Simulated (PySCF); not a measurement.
Species: `O=C=C(F)CC[SiH3]`. The columns A, B, C and D hold Mulliken, IAO, Hirshfeld and ESP-fitted charges (e) of one PBE0/pcSseg-1 density (PySCF), in a shuffled order. Coordinates in Å (GFN2-xTB); the density's dipole moment is (-1.50, 0.29, -0.09) D.

```csv
atom,x,y,z,A,B,C,D
O1,3.514,0.304,-1.462,-0.271,-0.332,-0.259,-0.145
C2,2.797,0.109,-0.563,+0.382,+0.585,+0.319,+0.172
C3,1.907,-0.008,0.379,+0.089,-0.405,+0.118,+0.023
F4,2.178,-0.690,1.531,-0.274,-0.059,-0.283,-0.094
C5,0.499,0.515,0.248,-0.252,-0.010,-0.233,-0.067
C6,-0.494,-0.607,-0.047,-0.534,-0.075,-0.526,-0.158
Si7,-2.292,0.021,-0.110,+0.600,+0.304,+0.504,+0.320
H8,0.476,1.264,-0.543,+0.153,+0.077,+0.145,+0.050
H9,0.244,1.001,1.193,+0.156,+0.093,+0.152,+0.048
H10,-0.230,-1.078,-0.996,+0.149,+0.039,+0.148,+0.038
H11,-0.397,-1.377,0.720,+0.154,+0.062,+0.158,+0.041
H12,-2.394,1.048,-1.148,-0.121,-0.094,-0.085,-0.077
H13,-3.171,-1.106,-0.415,-0.112,-0.091,-0.080,-0.074
H14,-2.637,0.602,1.189,-0.119,-0.094,-0.080,-0.076
```

Task: Which column most likely holds the ESP-fitted charges?

Result: B. Σ q r misses the density's dipole by 0.05 D (B), 0.34 D (D), 1.79 D (A), 2.41 D (C). Charges fitted to the outside potential are the only set here that is tied to the molecule's multipoles.

Task: And the Hirshfeld charges?

Result: D. The mean sizes are 0.099 e (D), 0.166 e (B), 0.221 e (C), 0.240 e (A), and Hirshfeld charges are commonly the smallest of these schemes.

As computed, A = IAO, B = ESP-fitted, C = Mulliken, D = Hirshfeld. Hydrogens on carbon: IAO +0.15 to +0.16, ESP-fitted +0.04 to +0.09, Mulliken +0.14 to +0.16, Hirshfeld +0.04 to +0.05 e.

The IAO scheme counts the electrons in orthogonalised intrinsic atomic orbitals, a minimal basis polarised so that it spans the occupied orbitals exactly. The ESP scheme fits charges at the nuclei, held to the total charge, to the electrostatic potential on points at 1.4 to 2.0 times the van der Waals radii.

Geometry: GFN2-xTB, one conformer, isolated molecule.

The run behind these numbers computed NMR shieldings as well. The run took 27 s on an Arm Neoverse V1 with one thread, shared host, and the process peaked at 0.75 GiB of memory.

Shape of the structure used: `[O:1]=[C:2]=[C:3]([F:4])[CH2:5][CH2:6][SiH3:7]`: C2–C3–C5–C6 103°, C3–C5–C6–Si7 177°.
